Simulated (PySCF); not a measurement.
C3H10AlNO (SMILES C[CH2][Al]([NH2])[O]C), singlet, at a GFN2-xTB geometry (such geometries of metal compounds can be far from the true shape).

The PySCF input:
```python
from pyscf import gto, scf, solvent

mol = gto.Mole()
mol.atom = '''
    Al   -0.013624    0.089063    0.268581
    C     0.764259    0.589917   -1.515857
    C     1.544000    1.905908   -1.496660
    H    -0.036459    0.654797   -2.262287
    H     1.420632   -0.213586   -1.870956
    H     2.373614    1.853463   -0.794629
    H     0.902819    2.730739   -1.192713
    H     1.948890    2.136815   -2.483398
    O    -0.887416   -1.312024    0.339531
    C    -1.631119   -2.486686    0.437576
    H    -1.934613   -2.659282    1.473668
    H    -2.528131   -2.416681   -0.183772
    H    -1.034770   -3.338711    0.099900
    N     0.217347    1.097702    1.721187
    H     0.733550    1.963416    1.768886
    H    -0.153363    0.888655    2.638837
'''
mol.basis = '6-31g'
mol.charge = 0
mol.spin = 0
mol.verbose = 4
mol.build()

mf = scf.RHF(mol)
mf = mf.PCM()
mf.with_solvent.method = 'IEF-PCM'
mf.with_solvent.eps = 32.613
mf.kernel()
mf.analyze()
```

Estimate the dipole moment that PySCF with HF/6-31G, IEF-PCM(methanol) returns for this input.

0.92 D

Give the number of basis functions at the level HF/6-31G, IEF-PCM(methanol).

78

Give the HOMO energy at the level HF/6-31G, IEF-PCM(methanol).

-10.21 eV

What HOMO-LUMO gap does HF/6-31G, IEF-PCM(methanol) give?

13.88 eV

Estimate the nuclear repulsion energy that HF/6-31G, IEF-PCM(methanol) returns for this input.

287.9962 Eh

Predict the total energy from HF/6-31G, IEF-PCM(methanol).

-490.622013 Ha
